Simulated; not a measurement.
Reactions of `CBCCO`.

Gas-phase electronic energies from the program, PBE0-D4/def2-TZVP geometries. CCSD(T)/CBS adds triple-zeta CCSD(T) − MP2 to the extrapolated MP2 energy (def2 sets, frozen cores). This one scheme is used for every species. DFT in def2-TZVPP. For Se outer-core shells are correlated without core-valence functions, which leaves a few kJ/mol of doubt a bond. Scalar relativity is left out up to krypton. Each species was taken in one conformer, which may not be the lowest. Close contacts that the SMILES don't draw, and that count in the energies: S···B 2.13 Å in `CB[SiH](O)S`.

| reaction | ωB97X-V (kJ/mol) | HF/CBS(def2) (kJ/mol) | PBE0-D4 (kJ/mol) | MP2/CBS(def2) (kJ/mol) | CCSD(T)/CBS(def2) (kJ/mol) |
| --- | --- | --- | --- | --- | --- |
| `CBCCO` + CH₃NH₂ → `CNCO` + `CBC` | -6 | -9 | -6 | -2 | -3 |
| `CBCCO` + `O[SiH2]S` → `CB[SiH](O)S` + `CCO` | 35 | 87 | 15 | 28 | 31 |
| `CBCCO` + NH₃ → `NCCO` + `BC` | 73 | 61 | 79 | 81 | 78 |
| `CBCCO` + CH₃SH → `CBCSC` + CH₃OH | 9 | 12 | 7 | 3 | 7 |
| `CBCCO` + `[SiH3]N[SiH3]` → `CBN([SiH3])[SiH3]` + `CCO` | -113 | -109 | -116 | -119 | -118 |
| `CBCCO` + `NC[SeH]` → `CNC[SeH]` + `BCCO` | 74 | 67 | 79 | 79 | 78 |
| `CBCCO` + `O[SiH3]` → `OCCO[SiH3]` + `BC` | 75 | 64 | 83 | 88 | 82 |
| `CBCCO` + `O=C(O)O` → `CBOC(=O)O` + `CCO` | -113 | -128 | -109 | -114 | -115 |
| `CBCCO` + `PS` → `OCSP` + `CBC` | -1 | 7 | -6 | -5 | -2 |
| `CBCCO` + `C#CC` → `CC#CC` + `BCCO` | 30 | 21 | 29 | 32 | 34 |

Largest T1 diagnostic: 0.014, for `CBOC(=O)O`.

Wall-clock times of runs on species here (4 to 15 atoms): PBE0-D4/def2-TZVPP single point (26 runs), 0.35 to 9.5 s each on 2 to 4 threads, plus one NVIDIA H100 GPU for one of the runs; PBE0-D4/def2-TZVP vibrational analysis (22 runs), 7.5 s to 4.9 min each on 2 to 4 threads, plus one NVIDIA H100 GPU for one of the runs. They ran on various AMD EPYC, Arm Neoverse and Intel Xeon processors (where recorded). Some hosts and some GPUs were shared with other jobs. The program was a development build.
